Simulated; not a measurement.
Reactions of C2H7GaSe, SMILES `[CH3][Ga]([CH3])[SeH]`.

Computed with an electronic-structure code on PBE0-D4/def2-TZVP structures; ΔE is electronic, products minus reactants. CCSD(T)/CBS is the MP2 limit (def2-TZVPP, def2-QZVPP) plus CCSD(T) − MP2 in def2-TZVPP, frozen cores. This one scheme is used for every species. Functionals use def2-TZVPP. For Ga, Ge, Se outer-core shells are correlated without core-valence functions, which leaves a few kJ/mol of doubt a bond. Scalar relativity is left out up to krypton. One conformer a species, not always the lowest. Close contacts that the SMILES don't draw, and that count in the energies: Se···Al 2.70 Å in `[AlH2][CH2][SiH2][SeH]`.

```
                                                                                    reaction  CCSD(T)/CBS(def2) (kJ/mol)
                    `[CH3][Ga]([CH3])[SeH]` + `OBOCO` → `OCOB[SeH]` + `[CH3][Ga]([CH3])[OH]`                         116
    `[CH3][Ga]([CH3])[SeH]` + `C[C](=N)[GeH3]` → `C/[C]([GeH3])=[N]\[Ga]([CH3])[CH3]` + H₂Se                           ?
`[CH3][Ga]([CH3])[SeH]` + `[AlH2][CH2][SiH3]` → `[AlH2][CH2][SiH2][SeH]` + `[CH3][GaH][CH3]`                          24
          `[CH3][Ga]([CH3])[SeH]` + `C=C(F)[SiH3]` → `C=C(F)[SiH2][SeH]` + `[CH3][GaH][CH3]`                          63
                               `[CH3][Ga]([CH3])[SeH]` + H₂O → `[CH3][Ga]([CH3])[OH]` + H₂Se                          50
                      `[CH3][Ga]([CH3])[SeH]` + `C=CCN` → `C=CC(N)[SeH]` + `[CH3][GaH][CH3]`                           ?
```

**Question.** Fill in the missing values. (An estimate is asked.)

**Answer.** The calculation gave: `[CH3][Ga]([CH3])[SeH]` + `C[C](=N)[GeH3]` → `C/[C]([GeH3])=[N]\[Ga]([CH3])[CH3]` + H₂Se: +87.1 kJ/mol; `[CH3][Ga]([CH3])[SeH]` + `C=CCN` → `C=CC(N)[SeH]` + `[CH3][GaH][CH3]`: +154.7 kJ/mol.

Largest T1 diagnostic: 0.014, for `C/[C]([GeH3])=[N]\[Ga]([CH3])[CH3]`.

Wall times of runs on species here (3 to 19 atoms): PBE0-D4/def2-TZVPP single point (15 runs), 0.2 to 4.3 s each on 2 to 4 threads, plus one NVIDIA H100 GPU for one of the runs; PBE0-D4/def2-TZVP vibrational analysis (9 runs), 0.8 s to 3.7 min each on 2 to 4 threads. They ran on various AMD EPYC, Arm Neoverse and Intel Xeon processors (where recorded). Some hosts and some GPUs were shared with other jobs. The program was a development build.
